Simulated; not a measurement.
Values are calculated unless marked as measured or tabulated.
Fm, configuration [Rn] 5f12 7s2 (the NIST ground configuration).

Level of theory: scalar-relativistic Kohn-Sham, TASK exchange with Perdew-Wang LDA correlation, spin-polarised, spherical densities, finite nucleus; open shells are filled with parallel spins first (spin-orbit coupling, left out, can overturn this in heavy ions); meta-GGA in the generalised Kohn-Sham scheme; Fermi nuclear charge, rms radius 5.89 fm (estimated from 0.836 A^(1/3) + 0.57 fm) (a radial shooting solver on a logarithmic mesh with Libxc functionals).

Energy parts (hartree):
total: -34694.6399
kinetic: 42393.2103
electron-nucleus: -89311.7432
Hartree: 12770.2339
exchange-correlation: -546.3409

Orbitals (lengths in bohr, moments of r in powers of bohr; r(90%) holds 90 % of the orbital's charge):
orbital  occ.  eigenvalue (hartree)  r(90%)   <1/r>      <r^2>
1s down     1             -5245.248  0.0225   143.7  0.0002051
1s up       1             -5245.248  0.0225   143.7  0.0002051
2s up       1             -1015.369  0.0790   33.96   0.003029
2s down     1             -1015.369  0.0790   33.96   0.003029
2p up       3             -816.2211  0.0789   26.91   0.002847
2p down     3             -816.2206  0.0789   26.91   0.002847
3s up       1             -263.7019   0.192   12.41    0.01945
3s down     1             -263.6867   0.192   12.41    0.01945
3p up       3             -209.3468   0.204   10.46    0.02164
3p down     3             -209.3304   0.204   10.46    0.02164
3d up       5             -167.9770   0.193   9.589    0.01817
3d down     5             -167.9639   0.193   9.589    0.01817
4s up       1             -70.64537   0.400   5.440    0.08821
4s down     1             -70.63614   0.400   5.440    0.08822
4p up       3             -52.88905   0.440   4.671     0.1055
4p down     3             -52.88171   0.440   4.671     0.1055
4d up       5             -37.06350   0.465   4.211     0.1141
4d down     5             -37.05481   0.465   4.211     0.1140
4f up       7             -21.03729   0.468   3.869     0.1079
4f down     7             -21.02210   0.467   3.869     0.1079
5s up       1             -16.34121   0.802   2.512     0.3618
5s down     1             -16.30181   0.801   2.515     0.3613
5p up       3             -10.63552   0.918   2.132     0.4681
5p down     3             -10.58315   0.917   2.135     0.4673
5d up       5              -5.18592    1.08   1.790     0.6328
5d down     5              -5.12232    1.08   1.792     0.6322
6s up       1              -2.35935    1.79   1.063      1.769
6s down     1              -2.30673    1.81   1.057      1.788
6p up       3              -1.01267    2.32  0.8167      2.876
6p down     3              -0.97694    2.34  0.8080      2.938
5f up       7              -0.21618    1.77   1.225      1.508
7s up       1              -0.15645    5.89  0.3147      17.93
7s down     1              -0.15430    5.94  0.3119      18.23
5f down     5              -0.15191    1.81   1.213      1.587

The highest occupied level is 5f down at -4.134 eV. Summed over all electrons, <r^2> = 89.34 bohr^2, which gives a Langevin (diamagnetic) susceptibility term of -70.8 x 10^-6 cm^3/mol. For comparison, the ionisation energy in NIST's Atomic Spectra Database is 6.5 eV (semi-empirical). In exact Kohn-Sham theory the highest level is minus the ionisation energy, but local and semilocal functionals leave it too shallow, through self-interaction and a potential that decays too fast; potentials with the right tail come closer.

Timing: the calculation behind this took 0.41 s on one thread (processor not recorded).
